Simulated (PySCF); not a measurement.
Ga2(mu-NMe2)2(H)4, C4H16Ga2N2, singlet at its GFN2-xTB optimised geometry (Å):

```
24

Ga    -1.5875     0.3239     0.0000
Ga     0.4748    -0.1637    -1.9712
N      0.4434     0.3239     0.0000
C      1.0016    -0.7310     0.8446
C      1.0457     1.6210     0.3100
H      2.0847    -0.8299     0.6896
H      0.8104    -0.5292     1.9074
H      0.5249    -1.6816     0.5805
H      0.8570     1.9042     1.3542
H      2.1301     1.6041     0.1370
H      0.5993     2.3779    -0.3434
H     -2.1268     1.7799     0.0000
H     -2.1301    -0.7482     0.9848
N     -1.5397    -0.4102    -1.8929
C     -2.2821     0.3903    -2.8673
C     -1.9339    -1.8167    -1.9575
H     -2.0899     0.0432    -3.8914
H     -3.3623     0.3455    -2.6737
H     -1.9551     1.4321    -2.7843
H     -3.0023    -1.9385    -1.7326
H     -1.7279    -2.2398    -2.9501
H     -1.3566    -2.3779    -1.2143
H      0.8328     1.0799    -2.8290
H      1.1812    -1.5315    -2.1804
```

Calculation: PySCF 2.14.0 with B3LYP/def2-SVP. Cells within 0.4 Å of a nucleus heavier than hydrogen are left out (blank, or x).

Map of the electrostatic potential (hartree/e), clipped to [-0.08, 0.12] on the plane z = 0.8 Å:

```
|1111111111111111111111111111111|
|1111100011111111111222221111111|
|1110000000111111122222222221111|
|1100000000011111222222222222111|
|1000000000001111222222222222211|
|0000000000001112233333222222221|
|0000000000001122356654322222222|
|0000000000001123699996433222222|
|0000000121111235999999654322222|
|0000000233233347999999975322222|
|0000001356665558999999985322222|
|0000012599999757999999864322222|
|1000125999999968999998543322222|
|1111137999999979999996433222222|
|1111137999999989999997543322222|
|1101126999999989999999754322222|
|1000026999999979999999996432222|
|100001999999867999xx99999532222|
|100001899995446999xx99999532222|
|1000004999422359999999999432222|
|1000001232112359999999975322222|
|1100000000012359999964433222221|
|1110000000112249999633222222211|
|1111000001112235786422222222111|
|1111111111112233443222222111111|
|1111111111112222222222211111111|
|1111111111112222222222111111111|
|1111111111112222222221111111111|
|1111111111111222222111111111111|
|1111111111111111111111111111111|
|1111111111111111111111111111111|
```
Scale: ten equal steps from -0.024 (start of '0') to 0.120 (end of '9'), in the order '0123456789'; x runs from -4.50 to 4.50, y from -4.50 (bottom) to 4.50 (top).
